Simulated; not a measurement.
## One step, two centres

Ring closure by c–h transfer, with the central atom changed down its group and all else kept; in the first member these bonds form or tighten: Cl–H, C–Si; these break or loosen: Cl–Si, C–H.

Gas-phase electronic energies, without zero-point energy, by CCSD(T) at an estimated basis limit (MP2 extrapolated from triple and quadruple zeta, plus CCSD(T) − MP2 in triple zeta); the program, def2-TZVPP and QZVPP, frozen cores, on PBE0-D4/def2-TZVP structures. Extrapolation: Hartree–Fock as exp(−7.88 √X), correlation as X^−2.97. All energies, in eV, count from the reactant; the end structure is reached by relaxing down from the saddle. Brackets give SMILES, or, where every atom is bracketed, only which atoms are joined. Steps whose reference was doubtful or whose search ended elsewhere are left out.

| reactants | products | saddle | end structure | saddle by PBE-D4/TZ |
| --- | --- | --- | --- | --- |
| CH₅ClOSi ([CH3][O][SiH2][Cl]) | CH₄OSi ([CH2]1[O][SiH2]1) + HCl | ? | 2.981 | 3.052 |
| CH₅ClGeO ([CH3][O][GeH2][Cl]) | CH₄GeO ([CH2]1[O][GeH2]1) + HCl | 3.418 | 2.633 | 2.994 |

**Question.** What is the height of the saddle for CH₅ClOSi ([CH3][O][SiH2][Cl])? (Judge from chemistry; the value comes from the calculation.)

**Answer.** The calculation gives: 3.560 eV relative to the reactant, the higher of the two.

The saddle falls down the group: the larger centre, with longer and weaker bonds, takes on an extra partner at less cost.

**Question.** How do the PBE-D4 saddles lie against the coupled-cluster estimate?

**Answer.** Both lower, by 0.424 to 0.508 eV.

The T1 diagnostic stays at or below 0.014. The filled d shells of Ge are correlated in sets not built for that, so values that involve them are less sure.

For scale, one of the runs: CCSD(T)/def2-TZVPP, 222 basis functions (an equivalent command: `dft run in.yaml --threads 4`). Time: 2.2 min of wall clock on 4 CPU threads; the host was shared. Peak host memory: 3.5 GiB.
